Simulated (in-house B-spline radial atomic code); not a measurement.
**Th LXXVII (Th76+): [Ne] 3s2 3p2**

Level of theory: Dirac-Hartree-Fock, average of configuration, Fermi nucleus of rms radius 5.7848 fm; calculated with a radial B-spline atomic code at the basis-set limit.

Z_r = [3n² - l(l+1)]/(2<r>); Z_e = n√(-2ε); the last column is Slater's effective charge. Values are occupation-weighted means over j. An effective charge above Z reflects the relativistic contraction of the inner shells.

```tsv
shell	electrons	ε (eV)	<r> (bohr)	Z_r	Z_e	Slater
1s	2	-117610	0.01409	106.42	92.98	89.70
2s	2	-27462	0.05774	103.92	89.85	85.85
2p	6	-24411	0.05331	93.79	84.72	85.85
3s	2	-11056	0.1417	95.26	85.52	80.15
3p	2	-10191	0.1416	88.29	82.11	80.15
```

The least bound orbital is 3p3/2 at -9874 eV, and it is also the most diffuse (<r> = 0.1463 bohr).

Spin-orbit splittings of the orbital energies (j = l + 1/2 above j = l - 1/2 when positive): 2p 3523 eV, 3p 950.3 eV.

For the 1s electron the small component carries 12.1 % of the norm, the zero-frequency Breit interaction raises the level by 454.3 eV, self-energy by 320.6 eV, and vacuum polarisation lowers it by 77.4 eV.

The density falls to 0.001 bohr⁻³ at 0.4462 bohr; Σ<r²> = 0.12245 bohr² gives, by the non-relativistic formula and without the paramagnetism of open shells, a Langevin diamagnetic susceptibility of -0.09698×10⁻⁶ cm³/mol.

A run of the calculation behind this needed 0.46 s (wall time) on one thread (processor not recorded).
